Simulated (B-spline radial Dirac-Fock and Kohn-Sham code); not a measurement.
**Auger decay of the 4p1/2 hole in Md⁷⁺**

System: the Md⁷⁺ ion in the configuration [Rn] 5f8.

The computed values come from an atomic code on a B-spline grid: a relativistic independent-particle model: LDA orbitals of the hole state, radiative multipoles to third order, Auger rates from the Coulomb interaction with a continuum orbital, Dirac-Fock energies. Kinetic energies are configuration averages from the vacuum level; the two-hole energies are estimated from single-hole states.

```
transition  kinetic energy (eV)  width (meV)  share (%)
   N2-N5N7                16.47          300        3.4
   N2-N4O1                83.60          750        8.6
   N2-N3O4                89.53          215        2.5
   N2-N3O5                106.1          299        3.4
   N2-N5O1                154.0          114        1.3
   N2-N4O2                171.3          626        7.1
   N2-N5O2                241.1          509        5.8
   N2-N3O7                255.8          105        1.2
   N2-N4O3                277.0          644        7.4
   N2-N4O4                409.1          335        3.8
   N2-N4O5                424.8          451        5.1
   N2-N6N7                432.9          201        2.3
   N2-N4P1                522.5          166        1.9
   N2-N4P2                555.4          121        1.4
   N2-N4O6                571.9         96.8        1.1
   N2-N4O7                574.7          182        2.1
   N2-N6O1                575.3          123        1.4
   N2-N4P3                579.5          127        1.4
   N2-N6O2                662.8          436        5.0
   N2-N7O2                681.6          657        7.5
   N2-N6O4                900.5          144        1.6
   N2-N6O5                916.6          150        1.7
   N2-N7O4                919.2          322        3.7
   N2-O2O5               1150.2          120        1.4
```

Coster-Kronig rates are the weakest part of this model and often come out 1.5 to 2.5 times too large. The listed channels hold 82 % of the non-radiative rate. Summed by principal shells, of 8.76 eV in all: NNO 76.0 %, NNP 9.9 %, NOO 6.4 %, NNN 6.3 %, NOP 1.3 %.
